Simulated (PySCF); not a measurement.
**Computed structure and properties of [Gd(MeCN)]3+**

System: [Gd(MeCN)]3+ (singlet in the valence; each metal's 4f electrons, 7 of them, lie in its core potential, out of spins and levels); start: template (C3v). Method: PySCF 2.14.0, RKS PBE0, Gd lcecp-1-SVP with ECP53, N def2-SVP, C def2-SVP, H def2-SVP; non-relativistic Hamiltonian with scalar-relativistic core potentials where named; density fitting; no spin-orbit coupling.

Input of the relaxation:

```python
mol = gto.M(atom='''
Gd     0.00001     0.00000    -0.79557
N     -0.00003    -0.00000     1.73693
C     -0.00005    -0.00000     2.89693
C     -0.00007    -0.00000     4.35693
H     -1.02775     0.00001     4.72021
H      0.51376    -0.89000     4.72024
H      0.51377     0.88999     4.72024''',
    basis={'Gd': 'lcecp-1-SVP', 'N': 'def2-SVP', 'C': 'def2-SVP', 'H': 'def2-SVP'},
    ecp={'Gd': 'lcecp-1-SVP'},
    charge=3, spin=0)
mf = dft.RKS(mol, xc='PBE0')
mf.grids.atom_grid = (50, 194)  # f atoms: unpruned, at least (60, 302)
mf = mf.density_fit()  # fitting sets: Gd AutoAux, N def2-universal-JKFIT, C def2-universal-JKFIT, H def2-universal-JKFIT
mf.conv_tol = 1e-08; mf.max_cycle = 55
mf.kernel(dm0)  # dm0: converged density of the start geometry
# quasi-Newton relaxation in Cartesian coordinates to a largest gradient under 0.00045 Eh/bohr, steps kept in the point group
```

Run from Python with OMP_NUM_THREADS=2; the lines above give its settings. Where DIIS fails, smearing, a level shift and second-order steps follow.
It took 17 s on 2 threads of AMD EPYC 7R43 64-Core Processor (Zen 3), with other jobs on the host, from the converged density of the start.

Course of the relaxation:

```
step  energy above end (eV)  largest force component within the symmetry (eV/Å)
   0                 0.8206                                               4.805
   1                 0.3796                                               2.530
   2                 0.0538                                               2.277
   3                 0.0095                                               0.506
   4                 0.0004                                               0.093
   5                 0.0000                                               0.011
   6                 0.0000                                               0.002
```

Relaxed geometry (C3v):

```xyz
7

Gd    0.0000    0.0000   -0.4625
N     0.0000    0.0000    1.6889
C    -0.0001    0.0000    2.8776
C    -0.0001    0.0000    4.2768
H    -1.0496    0.0000    4.6584
H     0.5247   -0.9090    4.6584
H     0.5247    0.9090    4.6584
```

```csv
contact,Å
Gd1–N2 (MeCN),2.151
```

On the finer grid (75, 302):

- HOMO: -24.20 eV
- LUMO: -18.58 eV
- Dipole about the centre of mass: 5.80 D
- Set of Mulliken populations of Gd1 outside the core potential: s 2.07, p 6.05, d 0.50, f 0.03
- D3(BJ) dispersion energy (not in the energies): -0.141 eV

```
atom  Mulliken (e)  Löwdin (e)  spin (e)
 Gd1          2.35        2.23      0.00
  N2         -0.23       -0.14      0.00
  C3          0.16        0.42      0.00
  C4         -0.04       -0.02      0.00
  H5          0.25        0.17      0.00
  H6          0.25        0.17      0.00
  H7          0.25        0.17      0.00
```

The 4f levels lie in the core potential and are missing. Their spin isn't counted.

On the grid (50, 194), as all that follows. Harmonic modes: a minimum; lowest 161 cm⁻¹ (negative: unstable), highest 3020 cm⁻¹, zero-point energy 1.210 eV.

Taking off one MeCN (charge 0, singlet; the rest: singlet) in vacuum, both parts rigid, costs 7.50 eV; the small basis without counterpoise inflates it. Parting with an electron moved from the ligand to the metal can be far cheaper, even downhill.

Rigid scan of MeCN along the line from its metal:

(distance to N2 (Å), energy (eV)): (1.85, 1.181), (1.95, 0.453), (2.05, 0.098), (2.15, 0.000), (2.25, 0.075), (2.35, 0.262), (2.55, 0.819)

One start shape was tried, so this needn't be the lowest isomer.

An lcecp potential fixes the number of 4f electrons, so in runs with it no electron can move into or out of that shell.
